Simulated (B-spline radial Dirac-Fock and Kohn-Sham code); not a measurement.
The computed values come from a radial B-spline solver: relaxed Dirac-Fock hole states (ΔSCF) with Breit and QED corrections and a finite nucleus. Free neutral atoms.

**Question.** Order these X-ray lines by photon energy, lowest first.
A. La Lβ3
B. Pm Lβ3
C. Eu Lβ2
D. Lu Lβ3
E. Re Lα1
F. Ho Lγ2

**Answer.** A (5144.6 eV), B (6072.8 eV), C (6837.0 eV), E (8652.0 eV), D (8849.0 eV), F (9045.9 eV).

**Question.** Order these X-ray lines by photon energy, lowest first.
A. Br Kβ3
B. Fr Lγ1
C. Es Lγ6
D. Nb Kβ2''
E. Lr Lγ1
F. Am Lβ5

**Answer.** A (13280.6 eV), B (17297.2 eV), F (18396.4 eV), D (18949.2 eV), C (25716.9 eV), E (27907.7 eV).
